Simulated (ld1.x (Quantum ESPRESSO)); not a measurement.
**Mg: excitation energies, all-electron against PAW**

ld1.x (Quantum ESPRESSO) 7.5 input, shortened:

```
&input
   title='Mg', zed=12., rel=0, dft='WC', iswitch=3,
   config='[Ne] 3s2 3p0 3d-2'
 /
 &inputp
   pseudotype=3, lpaw=.true., tm=.true., lloc=-1, rcloc=1.20,
   nlcc=.true., new_core_ps=.true., rcore=1.10,
   which_augfun='BESSEL', rmatch_augfun=0.80
 /
6
2S  1  0   2.00   0.00  1.10  1.30  0.0
3S  2  0   2.00   0.00  1.10  1.30  0.0
2P  2  1   6.00   0.00  1.05  1.10  0.0
3P  3  1   0.00   0.00  1.05  1.10  0.0
3D  3  2  -2.00  -0.05  0.90  1.20  0.0
3D  3  2  -2.00   0.90  0.90  1.20  0.0
 &test
   configts(1)='2s2 2p6 3s2 3p0'
 /
```

Energies are relative to the spin-unpolarised reference configuration 2s2 2p6 3s2 3p0; without spin polarisation the order of configurations can differ from experiment.

| valence configuration | charge | ΔE all-electron (eV) | error AE − PS (meV) |
| --- | --- | --- | --- |
| 2s2 2p6 3s1 3p0 | +1 | 7.906 | +0.2 |
| 2s2 2p6 3s0 3p0 | +2 | 22.665 | 0.0 |
| 2s2 2p6 3s1.5 3p0 | +0.5 | 3.125 | 0.0 |
| 2s2 2p6 3s0 3p1 | +1 | 12.166 | 0.0 |
| 2s2 2p5 3s2 3p0 | +1 | 58.623 | +60 |
| 2s1 2p6 3s2 3p0 | +1 | 90.978 | +73 |
| 2s2 2p6 3s1 3p1 | 0 | 3.461 | 0.0 |

Run time: the run behind this needed 1.4 s of wall time on one thread (processor not recorded).
